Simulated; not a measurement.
Consider the cleavage of the Ge–Si bond: `[GeH3][SiH]1CN1` + CH₃OH → `C[O][GeH3]` + `C1N[SiH2]1`.

Gas-phase electronic energies from the program, PBE0-D4/def2-TZVP geometries. CCSD(T)/CBS is the MP2 limit (def2-TZVPP, def2-QZVPP) plus CCSD(T) − MP2 in def2-TZVPP, frozen cores. This one scheme is used for every species. DFT in def2-TZVPP. B3LYP here is the variant with VWN-RPA as its local correlation; programs differ in this. For Ge outer-core shells are correlated without core-valence functions, which leaves a few kJ/mol of doubt a bond. Scalar relativity is left out up to krypton.

`[GeH3][SiH]1CN1`:

Z-matrix (Å, degrees):
```
Ge
Si 1 2.365
H 1 1.538 2 110.3
H 1 1.535 2 109.3 3 -119.9
H 1 1.538 2 110.9 3 119.9
C 2 1.838 1 124.5 3 104.2
N 2 1.737 1 115.8 3 160.8
H 2 1.487 1 116.2 3 -52.8
H 6 1.089 2 117.0 1 -155.8
H 6 1.087 2 123.3 1 -6.0
H 7 1.010 2 123.2 1 138.0
```

CH₃OH:

Z-matrix (Å, degrees):
```
C
O 1 1.409
H 1 1.097 2 112.4
H 1 1.090 2 107.0 3 -118.5
H 1 1.097 2 112.4 3 123.0
H 2 0.959 1 108.5 3 -61.6
```

`C[O][GeH3]`:

```xyz
9

C    -0.146   -1.360    0.123
O    -0.762   -0.135    0.433
Ge    0.060    1.360   -0.074
H    -0.780   -2.164    0.504
H     0.844   -1.456    0.590
H    -0.029   -1.503   -0.960
H     1.451    1.415    0.588
H    -0.852    2.493    0.404
H     0.215    1.350   -1.608
```

`C1N[SiH2]1`:

Cartesian coordinates in Å:
```
C -0.325 -0.041 0.884
N -0.697 0.719 -0.347
Si 0.795 -0.118 -0.560
H -0.144 0.584 1.754
H -0.908 -0.933 1.113
H -1.569 0.456 -0.782
H 0.844 -1.381 -1.331
H 2.005 0.714 -0.731
```

```json
{"level": "PBE-D4", "ΔE (kJ/mol)": "13.2", "difference from CCSD(T)/CBS": "12.5"}
{"level": "r2SCAN-D4", "ΔE (kJ/mol)": "2.2", "difference from CCSD(T)/CBS": "1.5"}
{"level": "PBE0-D4", "ΔE (kJ/mol)": "11.3", "difference from CCSD(T)/CBS": "10.6"}
{"level": "B3LYP-D4", "ΔE (kJ/mol)": "-1.5", "difference from CCSD(T)/CBS": "-2.2"}
{"level": "ωB97X-V", "ΔE (kJ/mol)": "-5.2", "difference from CCSD(T)/CBS": "-5.9"}
{"level": "ωB97M-V", "ΔE (kJ/mol)": "-3.4", "difference from CCSD(T)/CBS": "-4.1"}
{"level": "B2PLYP", "ΔE (kJ/mol)": "-6.9", "difference from CCSD(T)/CBS": "-7.6"}
{"level": "PBE", "ΔE (kJ/mol)": "12.0", "difference from CCSD(T)/CBS": "11.3"}
{"level": "r2SCAN", "ΔE (kJ/mol)": "1.7", "difference from CCSD(T)/CBS": "1.0"}
{"level": "PBE0", "ΔE (kJ/mol)": "10.0", "difference from CCSD(T)/CBS": "9.3"}
{"level": "B3LYP", "ΔE (kJ/mol)": "-3.5", "difference from CCSD(T)/CBS": "-4.2"}
{"level": "HF/def2-TZVPP", "ΔE (kJ/mol)": "-22.2", "difference from CCSD(T)/CBS": "-22.9"}
{"level": "MP2/def2-TZVPP", "ΔE (kJ/mol)": "-7.0", "difference from CCSD(T)/CBS": "-7.7"}
{"level": "SCS-MP2/def2-TZVPP", "ΔE (kJ/mol)": "-13.0", "difference from CCSD(T)/CBS": "-13.7"}
{"level": "CCSD/def2-TZVPP", "ΔE (kJ/mol)": "-5.2", "difference from CCSD(T)/CBS": "-5.9"}
{"level": "CCSD(T)/def2-TZVPP", "ΔE (kJ/mol)": "-3.6", "difference from CCSD(T)/CBS": "-4.3"}
{"level": "HF/def2-QZVPP", "ΔE (kJ/mol)": "-23.6", "difference from CCSD(T)/CBS": "-24.3"}
{"level": "MP2/def2-QZVPP", "ΔE (kJ/mol)": "-5.0", "difference from CCSD(T)/CBS": "-5.7"}
{"level": "SCS-MP2/def2-QZVPP", "ΔE (kJ/mol)": "-11.4", "difference from CCSD(T)/CBS": "-12.1"}
{"level": "HF/CBS(def2)", "ΔE (kJ/mol)": "-23.8", "difference from CCSD(T)/CBS": "-24.5"}
{"level": "MP2/CBS(def2)", "ΔE (kJ/mol)": "-2.7", "difference from CCSD(T)/CBS": "-3.4"}
{"level": "CCSD/CBS(def2)", "ΔE (kJ/mol)": "-0.9", "difference from CCSD(T)/CBS": "-1.6"}
{"level": "CCSD(T)/CBS", "ΔE (kJ/mol)": "0.7", "difference from CCSD(T)/CBS": "0"}
```

Largest T1 diagnostic among the species: 0.013.

In def2-TZVPP, CCSD(T) changes the Hartree–Fock value by +18.6 kJ/mol (the triples alone add +1.6 kJ/mol) and MP2 changes it by +15.2 kJ/mol.

CCSD(T)/CBS has its own doubt, a few kJ/mol and more with outer-core shells, so smaller differences from it don't rank the levels.

Wall times of runs on species here (6 to 11 atoms): PBE-D4/def2-TZVPP single point (4 runs), 1.4 to 2.8 s each on 2 to 4 threads; B3LYP-D4/def2-TZVPP single point (4 runs), 1.6 to 5.5 s each on 2 to 4 threads; B97M-V/def2-TZVPP single point (3 runs), 4.3 to 8 s each on 2 threads; MP2/def2-QZVPP single point (3 runs), 13 to 25 s each on 2 to 4 threads; CCSD(T)/def2-TZVPP single point (4 runs), 6.5 s to 3 min each on 2 to 4 threads; CCSD(T)/def2-QZVPP single point, 87 s on 2 threads. The processor was Arm Neoverse V1 (where recorded). Some hosts were shared with other jobs. The program was a development build.
